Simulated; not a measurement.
Reaction (ligand exchange at the Si–C bond): `C[SiH2]C[SiH3]` + `C=NC=N` → `C=N/C=N/[SiH3]` + `C[SiH2]C`

Gas-phase electronic energies from the program, PBE0-D4/def2-TZVP geometries. CCSD(T)/CBS adds triple-zeta CCSD(T) − MP2 to the extrapolated MP2 energy (def2 sets, frozen cores). DFT in def2-TZVPP. Each species was taken in one conformer, which may not be the lowest.

`C[SiH2]C[SiH3]`:

```xyz
14

C     1.459   -0.022   -1.351
Si    0.995    0.758    0.284
C    -0.316   -0.238    1.181
Si   -1.925   -0.450    0.252
H     2.249    0.552   -1.841
H     1.823   -1.042   -1.208
H     0.602   -0.062   -2.028
H     0.479    2.138    0.057
H     2.208    0.868    1.144
H    -0.530    0.253    2.137
H     0.088   -1.229    1.417
H    -2.936   -1.167    1.077
H    -1.710   -1.234   -0.995
H    -2.484    0.876   -0.126
```

`C=NC=N`:

Cartesian coordinates in Å:
```
C 0.939 -0.840 -0.639
N 0.608 0.254 -0.098
C -0.716 0.340 0.368
N -1.199 1.358 0.930
H 0.248 -1.687 -0.750
H 1.951 -0.965 -1.019
H -1.350 -0.545 0.224
H -0.481 2.084 0.984
```

`C=N/C=N/[SiH3]`:

Cartesian coordinates in Å:
```
C -0.804 1.385 -1.897
N 0.267 1.430 -1.235
C 0.575 0.389 -0.364
N -0.206 -0.009 0.543
Si 0.206 -1.225 1.708
H -1.487 0.530 -1.855
H -1.071 2.225 -2.536
H 1.596 0.011 -0.523
H 1.575 -1.783 1.485
H 0.139 -0.632 3.067
H -0.790 -2.320 1.606
```

`C[SiH2]C`:

```xyz
11

C    -0.947   -0.290   -1.233
Si   -0.099    0.712    0.101
C     1.036   -0.353    1.142
H    -1.607    0.338   -1.836
H    -1.549   -1.090   -0.795
H    -0.213   -0.748   -1.902
H    -1.127    1.346    0.976
H     0.689    1.812   -0.527
H     0.477   -1.154    1.632
H     1.527    0.239    1.918
H     1.813   -0.811    0.525
```

```tsv
species	ωB97M-V energy (Eh)
`C[SiH2]C[SiH3]`	-661.16686
`C=NC=N`	-188.07675
`C=N/C=N/[SiH3]`	-478.76856
`C[SiH2]C`	-370.48868
```

Task: Work out ΔE.

Result: ΔE = (-478.76856) + (-370.48868) − (-661.16686) − (-188.07675) = -0.01363 Eh = -35.8 kJ/mol. CCSD(T)/CBS gives -33.9 kJ/mol.

Largest T1 diagnostic among the species: 0.015.

In def2-TZVPP, CCSD(T) changes the Hartree–Fock value by +15.2 kJ/mol (the triples alone add +1.6 kJ/mol) and MP2 changes it by +10.1 kJ/mol. The D4 term adds +4.1 kJ/mol with B3LYP and +2.3 kJ/mol with PBE0; it sums over pairs of atoms, weighted by their polarisabilities, and B3LYP, whose exchange is more repulsive, gets the larger term.

B3LYP here is the variant with VWN-RPA as its local correlation; programs differ in this.

Wall times of runs on species here (8 to 14 atoms): PBE0-D4/def2-TZVPP single point (4 runs), 1.8 to 2.6 s each on 2 to 4 threads; B97M-V/def2-TZVPP single point (2 runs), 6.5 to 7 s each on 2 threads; wB97M-V/def2-TZVPP single point (4 runs), 6.5 to 11 s each on 2 to 4 threads; PBE0-D4/def2-TZVP relaxation (4 runs), 10 to 39 s each on 2 to 4 threads; CCSD(T)/def2-TZVPP single point (4 runs), 31 s to 2.2 min each on 2 to 4 threads; PBE0-D4/def2-TZVP vibrational analysis (2 runs), 77 to 87 s each on 2 threads. They ran on Arm Neoverse V1 or Intel Xeon 6975P-C (where recorded). Some hosts were shared, and the program was a development build.
